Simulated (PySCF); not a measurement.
C₅H₆Se, SMILES C(=C)=C1CC[Se]1. Heavy atoms are numbered as in [CH2:1]=[C:2]=[C:3]1[CH2:4][CH2:5][Se:6]1. Hydrogens are named by the atom that carries them.

Coordinates come from a B3LYP-D3(BJ)/def2-SVP optimisation. This is a generated structure with no PubChem entry under its InChIKey; it may be hypothetical.

The numbers are results of PBE0/def2-TZVP in PySCF, not measurements.

Atomic charges (e), one atom of each kind:

```
atom      Mulliken  Löwdin  meta-Löwdin
--------  --------  ------  -----------
C1 (CH2)     -0.30   -0.20        -0.29
C2            0.04   -0.11        -0.03
C3           -0.16   -0.33        -0.12
C4 (CH2)     -0.14   -0.24        -0.20
C5 (CH2)     -0.27   -0.37        -0.28
Se6           0.02    0.45         0.12
H on C1       0.15    0.14         0.14
H on C4       0.12    0.14         0.13
H on C5       0.13    0.12         0.13
```

Q: Give the Mayer and Wiberg (Löwdin basis) orders of the bonds. (The exact figures need the calculation; the answer reports its results.)

A: 
```json
[
 {"bond": "C1–C2", "Mayer": "1.91", "Wiberg": "2.15"},
 {"bond": "C2–C3", "Mayer": "1.77", "Wiberg": "2.01"},
 {"bond": "C3–C4", "Mayer": "1.02", "Wiberg": "1.16"},
 {"bond": "C4–C5", "Mayer": "1.05", "Wiberg": "1.22"},
 {"bond": "C3–Se6", "Mayer": "1.05", "Wiberg": "1.29"},
 {"bond": "C5–Se6", "Mayer": "1.05", "Wiberg": "1.29"}
]
```
